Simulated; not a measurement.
Q: Charge is removed step by step from the 6s level of the protactinium ion Pa2+, starting from [Rn] 5f2 6d1. Code: a radial shooting solver on a logarithmic mesh with Libxc functionals. Model: scalar-relativistic Kohn-Sham, LDA (Slater exchange, Perdew-Wang correlation), spin-unpolarised, spherical densities, finite nucleus; Fermi nuclear charge, rms radius 5.6995 fm. At the starting occupation the eigenvalue is -58.776 eV. Estimate the energy to remove one whole electron from this level, the eigenvalue at the end, and how far E(n) bends from a straight line.

A: Delta-SCF 64.834 eV; final eigenvalue -71.141 eV; the deviation from the straight line is -1.546 eV at 0.5 electron removed, the largest on the grid computed. Slater's transition state (half an electron removed) gives 64.835 eV. Integrating minus the eigenvalue over the occupation (Janak's theorem) gives 64.876 eV. In this scalar-relativistic scheme the density is built from large components alone, so the theorem holds only approximately. The mean slope of the eigenvalue, de/dn, is 12.4 eV per electron.

Time and hardware: 9 timed runs behind this took 0.22 to 0.23 s of wall time each (median 0.23 s), on one thread (processor not recorded).
